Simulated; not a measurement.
Results of a calculation; reference values are marked as such.
Mt I, 109 electrons, occupied as [Rn] 5f14 6d7 7s1.75 7p0.25 (fractional occupations, a model configuration). Code: a radial shooting solver on a logarithmic mesh with Libxc functionals. Model: scalar-relativistic Kohn-Sham, r2SCAN, spin-polarised, spherical densities, finite nucleus; open shells are filled with parallel spins first (spin-orbit coupling, left out, can overturn this in heavy ions); meta-GGA in the generalised Kohn-Sham scheme; Fermi nuclear charge, rms radius 6.02 fm (estimated from 0.836 A^(1/3) + 0.57 fm).

Normalised radial functions P(r) = r R(r), r in bohr:

```
   r/bohr * 6d up, o 6d down (the largest magnitude, 0.801, reaches the edge; | marks zero, & curves that meet)
 0.002862                             &
 0.004005                             &
  0.00556                             &
  0.00778                             &
   0.0108                             &
  0.01511                             |&
  0.02098                             |&
  0.02936                             |  &
  0.04075                             |   &
  0.05703                             |     &
  0.07917                             |     &
   0.1108                             | &
   0.1538                        &    |
   0.2152                    &        |
   0.2987                           & |
    0.418                             |         &
   0.5803                             |          &
    0.812                         &   |
    1.127        &                    |
    1.577  *o                         |
     2.19       *o                    |
    3.064                o*           |
    4.254                       o*    |
    5.952                           o*|
    8.263                             &
    11.56                             &
    16.05                             &
```

6d up: eigenvalue -7.599 eV, 3 radial nodes at r = 0.123, 0.315, 0.752 bohr, <r> = 1.95 bohr, 90 % of the charge inside 2.99 bohr. 6d down: eigenvalue -5.262 eV, 3 radial nodes at r = 0.123, 0.315, 0.751 bohr, <r> = 2.00 bohr, 90 % of the charge inside 3.14 bohr.

The calculation behind this took 0.43 s (wall time) on one thread (processor not recorded).
